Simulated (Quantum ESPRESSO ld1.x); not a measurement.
ld1.x (Quantum ESPRESSO 7.5) input

```
 &input
    zed=90.0,
    iswitch=1,
    rel=1,
    dft='REVPBE',
    config='[Rn] 6d2 7s2 7p0 7d0',
    verbosity='high',
    prefix='ld1',
    max_out_wfc=37,
    file_charge='ld1.rho',
 /
```

Command: `OMP_NUM_THREADS=1 ld1.x < ld1.in > ld1.out`

It prints (banner and zero overlaps left out):

```
     Program LD1 v.7.5 starts

     --------------------------- All-electron run ----------------------------

     scalar relativistic calculation

     atomic number is 90.00
     dft =REVPBE   lsd =0 sic =0 latt =0  beta=0.20 tr2=1.0E-14
     Exchange-correlation= REVPBE
                           (   1   4   4   4   0   0   0)
     mesh =2139 r(mesh) =  99.90206 a.u. xmin = -8.00 dx = 0.00800
     1 Ry =  13.60569312 eV, c = 137.03599908

     n l     nl                  e(Ry)          e(Ha)          e(eV)
     1 0     1S 1( 2.00)   -8089.718674071   -4044.859337036-110066.2297308
     2 0     2S 1( 2.00)   -1500.098156044    -750.049078022 -20409.8751655
     2 1     2P 1( 6.00)   -1254.596648210    -627.298324105 -17069.6569887
     3 0     3S 1( 2.00)    -375.974150088    -187.987075044  -5115.3889083
     3 1     3P 1( 6.00)    -307.465813103    -153.732906552  -4183.2854989
     4 0     4S 1( 2.00)     -94.536647380     -47.268323690  -1286.2366131
     4 1     4P 1( 6.00)     -72.150035117     -36.075017558   -981.6512366
     3 2     3D 1(10.00)    -246.221197147    -123.110598574  -3350.0100488
     5 0     5S 1( 2.00)     -20.817536761     -10.408768380   -283.2370167
     5 1     5P 1( 6.00)     -14.004972227      -7.002486113   -190.5473543
     4 2     4D 1(10.00)     -48.996299907     -24.498149954   -666.6286207
     6 0     6S 1( 2.00)      -3.369111195      -1.684555598    -45.8390930
     5 2     5D 1(10.00)      -6.679217115      -3.339608558    -90.8753784
     4 3     4F 1(14.00)     -24.207771523     -12.103885761   -329.3635105
     6 1     6P 1( 6.00)      -1.712485371      -0.856242686    -23.2995504
     6 2     6D 1( 2.00)      -0.224053355      -0.112026677     -3.0484012
     7 0     7S 1( 2.00)      -0.320915380      -0.160457690     -4.3662762
     7 1     7P 1( 0.00)      -0.089784549      -0.044892274     -1.2215810
     7 2     7D 1( 0.00)       0.000000000       0.000000000      0.0000000

     final scf error:  6.4E-15 reached in  36 iterations

     Etot =  -52896.229793 Ry,  -26448.114897 Ha, -719689.869931 eV

     Ekin =   61734.707267 Ry,   30867.353634 Ha,  839943.482114 eV
     Encl = -133471.271264 Ry,  -66735.635632 Ha,-1815969.157553 eV
     Eh   =   19748.216739 Ry,    9874.108369 Ha,  268688.176672 eV
     Exc  =    -907.882535 Ry,    -453.941268 Ha,  -12352.371164 eV
```

Run on one thread of a shared host, so times are rough (Intel(R) Xeon(R) Processor @ 2.60GHz): 0.94 s of CPU time, 0.98 s wall, 36 iterations on 2139 mesh points.
